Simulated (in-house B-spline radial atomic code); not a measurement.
Stripping radon of all its electrons. The total binding energy is the sum of the 86 successive ionisation energies. Configuration: [Xe] 4f14 5d10 6s2 6p6. Method: Dirac-Hartree-Fock, average of configuration, Fermi nucleus of rms radius 5.6915 fm. Calculated with a B-spline radial code for spherical atoms.

Dirac-Coulomb total energy: -23601.8734 hartree. First-order corrections (hartree): Breit 28.68, self-energy 25.47, vacuum polarisation -5.474, recoil 0.0342.

(1) What total binding energy follows, and how does it compare with the sum of NIST's ionisation energies?

(2) What share of the binding belongs to the last two electrons?

Answers

(1) 640914 eV from the corrected total, against 641057 ± 510 eV from NIST's table (measured, semi-empirical and theoretical entries, uncertainties added in quadrature). The difference, +143 eV, is within about twice the table's uncertainty, so it can't show the correlation energy.

(2) 35 % by NIST's values (223688.5 eV).

Cost: a run of the calculation behind this took 1.9 s on one thread (processor not recorded).
